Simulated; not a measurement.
A set of 12 reactions (redistribution), with CCSD(T)/CBS values in kJ/mol:

```tsv
reaction	ΔE
`[SiH3][N]([SiH3])[Mg][N]([SiH3])[SiH3]` + `[NH2][GeH]([F])[Cl]` → `[NH2][Mg][N]([SiH3])[SiH3]` + `[F][GeH]([Cl])[N]([SiH3])[SiH3]`	33.5
`[CH3][AlH][Se]C` + `[SiH3]CBS` → `C[Se][AlH][BH]S` + `CC[SiH3]`	85.3
`C[O][GeH]([F])[Cl]` + `NCB(O)[SeH]` → `C[O][GeH]([F])[SeH]` + `NCB(O)Cl`	-20.4
`[OH][Ga]([Cl])[O][SiH3]` + `COB(O)Br` → `[OH][Ga]([Br])[O][SiH3]` + `COB(O)Cl`	-18.6
`[SiH3]N[SiH2][SeH]` + `CC(=O)[SiH2]N` → `N[SiH2]C(=O)[SeH]` + `C[SiH2]N[SiH3]`	41.4
`[PH2][GeH2][SH]` + `C#C[SiH2]C#N` → `C#C[SiH2]P` + `N#[C][GeH2][SH]`	22.4
`O[SiH]1[CH2][AlH]1` + `[F][GeH2][SiH2][SiH3]` → `[SiH3][SiH2][SiH]1[CH2][AlH]1` + `[OH][GeH2][F]`	35.9
`[SiH3][O][In]([Cl])[Cl]` + `[OH][Mg][Br]` → `[Cl][In]([Cl])[Br]` + `[OH][Mg][O][SiH3]`	-35.6
`C[S][Mg][NH2]` + `OBF` → `[NH2][MgH]` + `CSB(O)F`	58.5
`[OH][SnH]([Cl])[Cl]` + `B[CH2][AlH][CH3]` → `B[CH2][SnH]([Cl])[Cl]` + `[CH3][AlH][OH]`	-101.0
`CC(=O)[O][Ge]([F])([F])[F]` + `F[SiH](F)[GeH3]` → `[F][Ge]([F])([F])[GeH3]` + `CC(=O)O[SiH](F)F`	-114.1
`COBS` + `[Cl][SnH2][Cl]` → `COBCl` + `[SH][SnH2][Cl]`	6.1
```

Program: an electronic-structure code. Geometries: PBE0-D4/def2-TZVP. ΔE: electronic, gas phase. CCSD(T)/CBS is the MP2 limit (def2-TZVPP, def2-QZVPP) plus CCSD(T) − MP2 in def2-TZVPP, frozen cores. This one scheme is used for every species. DFT in def2-TZVPP. B3LYP here is the variant with VWN-RPA as its local correlation; programs differ in this. Elements past krypton have def2 core potentials. For Br, Ga, Ge, In, Mg, Se, Sn outer-core shells are correlated without core-valence functions, which leaves a few kJ/mol of doubt a bond. Scalar relativity is left out up to krypton. One conformer a species, not always the lowest. Close contacts that the SMILES don't draw, and that count in the energies: Ge···O 2.15 Å in `CC(=O)[O][Ge]([F])([F])[F]`.

Question: Give the mean, mean absolute and largest difference (level minus CCSD(T)/CBS, kJ/mol) for: PBE-D4, r2SCAN-D4, B3LYP-D4, PBE0, HF/def2-TZVPP, MP2/def2-TZVPP, SCS-MP2/def2-TZVPP, CCSD/def2-TZVPP, CCSD(T)/def2-TZVPP, HF/def2-QZVPP, MP2/def2-QZVPP, SCS-MP2/def2-QZVPP, MP2/CBS(def2), CCSD/CBS(def2). (Best estimate.)

Answer: Computed: 
```tsv
level	mean	mean absolute	largest
PBE-D4	-1.4	5.6	15.0
r2SCAN-D4	0.1	4.3	-13.8
B3LYP-D4	-2.3	4.5	-9.3
PBE0	-0.2	3.2	10.8
HF/def2-TZVPP	0.8	5.8	17.4
MP2/def2-TZVPP	-1.5	4.1	-9.6
SCS-MP2/def2-TZVPP	-1.2	2.9	-9.3
CCSD/def2-TZVPP	-1.1	2.6	-8.1
CCSD(T)/def2-TZVPP	-1.3	3.7	9.1
HF/def2-QZVPP	1.0	6.0	-18.0
MP2/def2-QZVPP	-0.7	2.7	8.9
SCS-MP2/def2-QZVPP	-0.4	2.0	-4.7
MP2/CBS(def2)	-0.2	2.8	9.2
CCSD/CBS(def2)	0.2	1.8	5.5
```

The largest T1 diagnostic in the set is 0.014, for `N[SiH2]C(=O)[SeH]` (customary mark 0.02).

CCSD(T)/CBS is a level of theory with its own doubt, and the functionals carry their triple-zeta basis error, so these figures describe this set and don't rank the functionals.

Wall-clock times of runs on species here (4 to 19 atoms): PBE-D4/def2-TZVPP single point (48 runs), 0.86 to 21 s each on 2 to 4 threads, plus one NVIDIA H100 GPU for 4 of the runs; r2SCAN-D4/def2-TZVPP single point (48 runs), 1.6 to 21 s each on 2 to 4 threads, plus one NVIDIA H100 GPU for 4 of the runs; CCSD(T)/def2-QZVPP single point (5 runs), 3.1 to 80 s each on 2 threads, plus one NVIDIA H100 GPU for 3 of the runs; PBE0-D4/def2-TZVP vibrational analysis (37 runs), 17 s to 5.3 min each on 2 to 4 threads, plus one NVIDIA H100 GPU for 5 of the runs. They ran on various AMD EPYC, Arm Neoverse and Intel Xeon processors (where recorded). Some hosts and some GPUs were shared with other jobs. The program was a development build.
